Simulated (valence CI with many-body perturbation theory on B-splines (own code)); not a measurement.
Sensitivity of CI+MBPT for Ac VII

Computed by relativistic CI+MBPT: five valence electrons over a frozen Dirac-Fock core [Xe] 4f14 5d10, radial functions for each j: 6 s, 6 p, 5 d, 3 f, 1 g, with the one-electron correlation potential Σ1 (screened to all orders), the two-electron term Σ2, the three-electron term Σ3, Breit, model QED; selected single and double excitations, second order for the rest, scaled by the run's own slope (own B-spline code, finite nucleus).

Against measured spectra of neutral and singly charged lanthanides and actinides this method errs by a few hundred cm⁻¹ within a configuration and by up to about 5,000 between configurations. No measured levels were compared; by estimate levels hold to about 250 cm⁻¹ or 0.2 % of their energy and the worst to 1 %, as in measured heavy ions of charge 2 to 7; those with d or f electrons hold less well. Among the levels kept, up to 590 cm⁻¹ of a level comes from second order outside the variational space, and about a tenth of that is noise between levels of different J, which matters for small intervals.

The reference run has the lowest level (6s^2 6p1/2^2 6p3/2) J=3/2 and an ionisation energy of 79.9382 eV. Its largest variational space holds 10000 state functions.

Levels are named by their leading jj configuration (3d3/2^4 stands for four electrons in 3d with j = 3/2), which in mixed levels can hold well under half, so a name can repeat and another be missing. Letters in brackets count levels of one name in rising energy.

Changed runs:
A. natural orbitals for correlation on → off
B. logarithmic knot step 0.27 → 0.4; three-electron term on → off
C. logarithmic knot step 0.27 → 0.33
D. factor on the speed of light 1 → 0.9 (bad on purpose)

Excitation energies of the reference run in cm⁻¹, and shifts in cm⁻¹:

```
                             Level  Reference        A        B        C        D
        (6s^2 6p1/2 6p3/2^2) J=3/2      56848     -332     -350     -5.5   +24075
        (6s^2 6p1/2 6p3/2^2) J=5/2      65195      -29     -491     -5.9   +24049
        (6s^2 6p1/2 6p3/2^2) J=1/2      77880     +461     -146     -6.2   +24185
              (6s^2 6p3/2^3) J=3/2     136119      +97     -418      -12   +48533
        (5f5/2 6s^2 6p1/2^2) J=5/2     136335     +430     +556     +0.9    +9307
        (5f7/2 6s^2 6p1/2^2) J=7/2     143640     +465     +614        0   +10165
        (6s^2 6p1/2^2 6d3/2) J=3/2     180703      -21     -371      -13    +1601
        (6s 6p1/2^2 6p3/2^2) J=5/2     184607     -588     -313      -18         
(5f5/2 6s^2 6p1/2 6p3/2) J=7/2 [a]     189914      +95     -192     -5.0   +32673
(5f5/2 6s^2 6p1/2 6p3/2) J=5/2 [a]     191318     +150      +12     -4.5   +32778
(5f5/2 6s^2 6p1/2 6p3/2) J=3/2 [a]     195655     +160     +221     -5.0   +32767
(5f7/2 6s^2 6p1/2 6p3/2) J=9/2 [a]     196255     +150     +265     -5.6   +33464
            Ionisation energy (eV)    79.9382  -0.0933  +0.0502  -0.0025  -0.4886
```

A blank means that the level has no clear partner in that run.

Timing: 5 timed runs behind this took 1.7 to 2.1 min of wall time each (median 1.9 min), on one thread of Arm Neoverse V1. The hosts were shared with other jobs.
